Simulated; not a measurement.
The same path of ClF2GeH + H2 (7 atoms, charge 0, multiplicity 1) was run twice with different band settings. Lost on the way: Ge1–Cl2, H6–H7. Made: Ge1–H6, Cl2–H7.

Computed with RKS PBE0-D4/def2-SVP.

Relaxed end points:

```xyz
7
Properties=species:S:1:pos:R:3
Ge 0.384 0.076 0.075
Cl 0.774 -0.048 2.155
F 1.879 -0.104 -0.753
H -0.311 1.357 -0.357
F -0.543 -1.301 -0.380
H -2.666 -0.319 0.905
H -2.707 0.233 1.427
```

```xyz
7
Properties=species:S:1:pos:R:3
Ge -0.708 -0.130 -0.388
Cl -0.461 0.919 2.870
F 0.601 -0.797 0.562
H -0.434 1.358 -0.579
F -0.513 -0.901 -1.923
H -2.019 -0.623 0.214
H 0.343 0.067 2.315
```

Common settings: movable images 7; climbing image yes; spring 5.0 eV/Å²; optimiser quadratic models (default); start path through a guess of the saddle point; iteration limit 60; end points relaxed.

| run | force threshold |
| --- | --- |
| 1 | 0.03 eV/Å |
| 2 | 0.2 eV/Å |

Problem. What does each run give, and how far can it be trusted?

Solution. Run 1: converged after 31 iterations, highest image 2.013 eV above the first end. Neighbouring images differ by up to 1.4 eV, so the band resolves the path poorly. A vibrational analysis at the climbing image gives one clearly imaginary mode, 978i cm⁻¹: a first-order saddle point.
Run 2: converged after 14 iterations, highest image 2.035 eV above the first end. The threshold of 0.2 eV/Å is loose, so the images may lie well off the minimum-energy path. Neighbouring images differ by up to 1.3 eV, so the band resolves the path poorly. The order of the stationary point at the top wasn't checked.
The orbitals stay closed-shell, which can raise the energy where a bond breaks towards radicals; this wasn't checked here.

Wall times, where recorded: PBE0-D4/def2-SVP relaxation (2 runs, 7 atoms), 36 to 38 s each; PBE0-D4/def2-SVP vibrational analysis, 60 s; PBE0-D4/def2-SVP path search (2 runs, 7 atoms), 3.6 to 7.3 min each. They ran on 2 threads of Arm Neoverse V1. Launch command: `dft run input.yaml --threads 2 --pin off --max-ram 3072MiB --backend cpu --events-out ev --progress --plain --runs-dir out`. Each time covers all that its run computed. The hosts were shared with other jobs. The program was a development build.
